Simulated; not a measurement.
The structure below was handed to an optimiser as a first guess. H4O3Si3, drawn as O=[Si]1[SiH2][Si]1(O)O.

```xyz
10

Si     1.6478    -0.4304     0.1388
O     -1.3859    -0.7399     1.4611
O     -1.2146    -1.0208    -1.4443
Si     0.5284     1.5401    -0.1177
Si    -0.5024    -0.4685     0.0157
O      0.4975     3.0636    -0.2669
H      2.3890    -0.7915    -1.0788
H      2.2380    -0.5440     1.4807
H     -2.1855    -0.1622     1.3748
H     -2.0124    -0.4464    -1.5634
```
Charge 0, spin multiplicity 1.

The numbers are results of PBE0/def2-TZVP, restricted as run, not measurements.

After 14 energy evaluations the energy has fallen by 19.1 kcal/mol and the intended bonds are there. The end point (Cs): saddle of order 2, 147i, 60i cm⁻¹. The lowest imaginary mode moves mainly H9, H10, H8, H7. The symmetry of the start probably held the run here.
Displaced along the imaginary mode, the structure relaxes by a further 5.20 kcal/mol and now the bonds are those of the previous point (now against before: Si–Si 2.31/2.33/2.40 against 2.36/2.37/2.39 Å; H–Si 1.50/1.54 against 1.49 Å; sorted bond angles differing by up to 46°; H–O–Si–O torsions 26/173° against 81/82°). The end point (C1): minimum.

Final geometry:
Bonds (Å): Si1–Si4 2.314, Si1–Si5 2.328, Si1–H7 1.535, Si1–H8 1.502, O2–Si5 1.631, O2–H9 0.960, O3–Si5 1.638, O3–H10 0.959, Si4–Si5 2.399, Si4–O6 1.519; angles (°): Si4–Si1–Si5 62.2, Si4–Si1–H7 73.2, Si4–Si1–H8 152.4, Si5–Si1–H7 79.7, Si5–Si1–H8 145.1, H7–Si1–H8 108.9, Si5–O2–H9 117.5, Si5–O3–H10 117.8, Si1–Si4–Si5 59.2, Si1–Si4–O6 148.6, Si5–Si4–O6 151.8, Si1–Si5–O2 117.2, Si1–Si5–O3 126.9, Si1–Si5–Si4 58.6, O2–Si5–O3 105.3, O2–Si5–Si4 112.3, O3–Si5–Si4 130.9.

Another start of this set ends 81.6 kcal/mol lower at this level (bonds 1 H–O, 3 H–Si, 5 O–Si, 1 Si–Si; C1). Bonds are judged by distance (1.2 times the sum of covalent radii, 1.32 for bridging hydrogen, 1.5 where pieces are held stiffly; atoms across a flat four-ring of two O, N, S or halogen bridges, and doubly bridged s-block atoms, are not joined).
